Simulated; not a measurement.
Dispersion coefficients C6 (hartree bohr^6) between ground-configuration atoms and ions, from the Casimir-Polder integral (3/pi) of alpha_A(iw) alpha_B(iw). Calculated with a radial shooting solver on a logarithmic mesh with Libxc functionals: scalar-relativistic Kohn-Sham, PBE, spin-polarised, spherical densities, finite nucleus; open shells are filled with parallel spins first (spin-orbit coupling, left out, can overturn this in heavy ions); Fermi nuclear charge, rms radius of each element as measured or else 0.836 A^(1/3) + 0.57 fm. Response by self-consistent Sternheimer equations with the Hartree and adiabatic LDA kernel, the relativistic mass of each level held fixed and spin-orbit coupling left out. For heavy and open-shell atoms this level of theory can miss by tens of per cent.

\begin{tabular}{lrrrrrrrr}
C6 & Cr3+ & Bk+ & La & Ca2+ & Yb2+ & Hs+ & Zr+ & Pr \\ \hline
Cr3+ & 5.653 &  &  &  &  &  &  &  \\
Bk+ & 42.20 & 498.3 &  &  &  &  &  &  \\
La & 83.97 & 1252 & 3458 &  &  &  &  &  \\
Ca2+ & 7.825 & 61.12 & 123.9 & 11.02 &  &  &  &  \\
Yb2+ & 14.40 & 119.8 & 254.6 & 20.18 & 37.55 &  &  &  \\
Hs+ & 37.60 & 373.2 & 853.9 & 54.21 & 102.5 & 304.9 &  &  \\
Zr+ & 37.54 & 477.6 & 1229 & 55.01 & 108.9 & 350.3 & 461.9 &  \\
Pr & 82.08 & 1260 & 3534 & 121.1 & 250.9 & 844.6 & 1239 & 3624 \\
\end{tabular}

Static polarisabilities (bohr^3): Cr3+ ([Ar] 3d3) 2.236, Bk+ ([Rn] 5f9 7s1) 54.43, La ([Xe] 5d1 6s2) 192.9, Ca2+ ([Ar]) 3.331, Yb2+ ([Xe] 4f14) 7.924, Hs+ ([Rn] 5f14 6d5 7s2) 28.38, Zr+ ([Kr] 4d2 5s1) 55.05, Pr ([Xe] 4f3 6s2) 211.6. The combination rule 2 Ca Cb / ((alpha_b/alpha_a) Ca + (alpha_a/alpha_b) Cb) gives 239.1 for Yb2+-Pr, against 250.9 from the integral.

Timing: 8 timed runs behind this took 0.45 to 3.4 s of wall time each (median 1.6 s), on one thread (processor not recorded).
